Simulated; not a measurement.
Breaking the Mg1–H2 bond in HIMg (SMILES [MgH][I]) (multiplicity 1 held, fragments rigid). Energies count from the point at 1.682 Å.
Geometry at that point (charge 0, multiplicity 1):
```xyz
3

Mg     0.00000     0.00000    -2.02828
H      0.00000     0.00000    -3.71071
I      0.00000     0.00000     0.52925
```

R- and RO- levels are restricted; in cc, def2 and unpolarised 6-31G sets they are followed outwards from rest. Unrestricted levels (U-) break spin symmetry where that is lower. Active spaces are followed from a long bond inwards. Curves can end on different states.

Cores are frozen in the correlated methods. Filled d and f shells under p-block atoms count as core.

Codes used: the program with Gaussian orbitals. Each number belongs to the level named beside it. In def2 rows elements past Kr take small-core potentials, without spin–orbit coupling.

```json
[
 {"level": "U-HF/def2-SVPD", "energy at R = 5.384 Å (eV)": "2.176"},
 {"level": "R-MP2/def2-SVPD", "energy at R = 5.384 Å (eV)": "4.233"},
 {"level": "U-MP2/def2-SVPD", "energy at R = 5.384 Å (eV)": "2.783"},
 {"level": "R-SCS-MP2/def2-SVPD", "energy at R = 5.384 Å (eV)": "3.942"},
 {"level": "U-CCSD/def2-SVPD", "energy at R = 5.384 Å (eV)": "2.979"},
 {"level": "R-CCSDT/def2-SVPD", "energy at R = 5.384 Å (eV)": "2.989"},
 {"level": "R-CCSDT(Q)/def2-SVPD", "energy at R = 5.384 Å (eV)": "2.964"},
 {"level": "CASSCF(2,2)/def2-SVPD", "energy at R = 5.384 Å (eV)": "(withheld)"},
 {"level": "FIC-MRCISD+Q on CASSCF(2,2)/def2-SVPD", "energy at R = 5.384 Å (eV)": "2.980"}
]
```

What belongs in the gaps?


- CASSCF(2,2)/def2-SVPD, energy at R = 5.384 Å (eV): 2.620

Doubts at one or more of the structures used: a spin-contaminated determinant (U-HF/def2-SVPD, U-MP2/def2-SVPD, U-CCSD/def2-SVPD); a restricted determinant that unrestricted orbitals would lower (R-MP2/def2-SVPD, R-SCS-MP2/def2-SVPD, R-CCSDT/def2-SVPD, R-CCSDT(Q)/def2-SVPD); other coupled-cluster roots lie near (R-CCSDT/def2-SVPD, R-CCSDT(Q)/def2-SVPD); T1 above 0.05 (R-CCSDT/def2-SVPD, R-CCSDT(Q)/def2-SVPD).
